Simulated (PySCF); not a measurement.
[closo-2,8-CNB9]+, charge +1

Geometry (Å), atoms numbered from 1 in this order:
```xyz
22

B     1.634    0.087    0.080
B    -0.916    0.874   -1.119
B     0.526    1.440   -0.334
B    -0.944    1.228    0.615
B     0.683   -1.218    0.898
B     1.062   -1.365   -0.710
B    -0.641   -1.168   -0.729
B    -0.924   -0.526    1.226
B     0.752    0.115   -1.468
N     0.418    0.444    1.153
C    -1.693   -0.093   -0.085
H     2.715    0.351    0.427
H    -1.497    1.375   -1.992
H     1.034    2.484   -0.255
H    -1.456    2.023    1.290
H     1.065   -1.796    1.836
H     1.630   -2.257   -1.195
H    -1.180   -2.083   -1.209
H    -1.406   -0.809    2.246
H     1.124    0.306   -2.556
H     0.776    0.812    2.046
H    -2.762   -0.223   -0.163
```

Total charge +1.

The calculation used GIAO OLYP/def2-SVP magnetisability, rotational g tensor and spin-rotation constants, non-relativistic, gas phase (PySCF). Geometry: GFN2-xTB.

For an ion the centre-of-mass motion in the field is neglected.

Question: What are the magnetisability and the molar susceptibility?

Answer: Isotropic -1988 × 10⁻³⁰ J/T², or -119.7 × 10⁻⁶ cm³/mol; principal values -2456, -1937, -1571 × 10⁻³⁰ J/T², anisotropy 770 × 10⁻³⁰ J/T² (root of half the summed squared differences of the principal values). The susceptibility is in cgs units.

Question: Split it along the inertial axes a, b, c into diamagnetic and paramagnetic parts about the centre of mass, with the quadrupole moment.

Answer: 
```
axis  χ (10⁻⁶ cm³/mol)  diamagnetic (10⁻⁶ cm³/mol)  paramagnetic (10⁻⁶ cm³/mol)  summed x² of all electrons (Å²)  quadrupole Θ (D Å)
   a             -95.7                      -703.0                        607.3                            106.0               -1.95
   b            -120.9                      -789.6                        668.8                             85.6               -3.11
   c            -142.6                      -812.8                        670.2                             80.1               +5.05
```
Anisotropies 2χaa − χbb − χcc = +72.0 and 2χbb − χaa − χcc = -3.4 × 10⁻⁶ cm³/mol. Θ is traceless in Buckingham's convention.

Question: And the rotational g tensor?

Answer: 
| axis | rotational constant (GHz) | g | nuclear part | electronic part |
| --- | --- | --- | --- | --- |
| a | 2.0489 | -0.0026 | 0.5820 | -0.5846 |
| b | 1.7673 | +0.0192 | 0.5745 | -0.5553 |
| c | 1.7016 | +0.0320 | 0.5678 | -0.5358 |

Asymmetric top; isotopes 11B, 12C, 1H, 14N; no vibrational averaging.

The PySCF run behind this (22 atoms in its input) took 1.7 min of wall time on one thread of AMD EPYC 7R43, with a peak memory of 0.73 GiB. The host was shared with other jobs, which can slow a run.
